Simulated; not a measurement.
Reaction (substitution at a C–Ge bond): `F[SiH2][CH2][GeH3]` + H₂S → `F[SiH2]CS` + GeH₄

Isolated molecules relaxed with PBE0-D4/def2-TZVP; ΔE leaves out vibrations. CCSD(T)/CBS adds triple-zeta CCSD(T) − MP2 to the extrapolated MP2 energy (def2 sets, frozen cores). This one scheme is used for every species. DFT in def2-TZVPP. For Ge outer-core shells are correlated without core-valence functions, which leaves a few kJ/mol of doubt a bond. Scalar relativity is left out up to krypton. Each species was taken in one conformer, which may not be the lowest.

`F[SiH2][CH2][GeH3]`:

```xyz
11

F     0.538    0.910   -2.758
Si    0.543   -0.076   -1.493
C    -0.298    0.725   -0.055
Ge   -0.355   -0.401    1.553
H    -0.164   -1.316   -1.899
H     1.962   -0.380   -1.178
H    -1.328    0.978   -0.322
H     0.216    1.655    0.205
H    -1.080    0.352    2.680
H     1.074   -0.739    2.011
H    -1.108   -1.708    1.255
```

H₂S:

Z-matrix (Å, degrees):
```
S
H 1 1.341
H 1 1.341 2 92.3
```

`F[SiH2]CS`:

Cartesian coordinates in Å:
```
F -1.734 0.856 -0.323
Si -0.144 0.921 -0.521
C 0.566 -0.727 -0.024
S 0.089 -1.156 1.674
H 0.105 1.210 -1.957
H 0.385 2.000 0.343
H 1.657 -0.650 -0.013
H 0.304 -1.528 -0.719
H -1.228 -0.927 1.539
```

GeH₄:

```xyz
5

Ge    0.000    0.000    0.000
H    -1.148   -0.616    0.811
H    -0.182    1.521   -0.070
H    -0.007   -0.581   -1.420
H     1.337   -0.324    0.679
```

| level | ΔE (kJ/mol) |
| --- | --- |
| PBE-QIDH | 51.4 |
| CCSD(T)/def2-TZVPP | 54.8 |

(1) What does CCSD(T)/CBS give? (Estimate.)

Largest T1 diagnostic among the species: 0.012.

Results:

(1) The calculation gave: +54.0 kJ/mol. The listed levels differ from it by -2.6, 0.8 kJ/mol.

In def2-TZVPP, CCSD(T) changes the Hartree–Fock value by +6.4 kJ/mol (the triples alone add −0.6 kJ/mol) and MP2 changes it by +8.3 kJ/mol. At CCSD(T), def2-SVP lies −6.3 kJ/mol from the extrapolated value and def2-TZVPP +0.8 kJ/mol. From BLYP to BHLYP (50 % exact exchange), in def2-TZVPP and without D4, ΔE moves by +4.1 kJ/mol.

CCSD(T)/CBS has its own doubt, a few kJ/mol and more with outer-core shells, so smaller differences from it don't rank the levels.

Wall times of runs on species here (3 to 11 atoms): PBE0-D4/def2-TZVPP single point (4 runs), 0.25 to 3 s each; CCSD(T)/def2-SVP single point (4 runs), 0.15 to 5.5 s each; PBE0-D4/def2-TZVP relaxation (4 runs), 0.6 to 24 s each; CCSD(T)/def2-TZVPP single point (4 runs), 0.3 s to 1.8 min each; PBE0-D4/def2-TZVP vibrational analysis (4 runs), 2.9 s to 2.2 min each. They ran on 2 to 4 threads of AMD EPYC 7B13 (where recorded). Some hosts were shared, and the program was a development build.
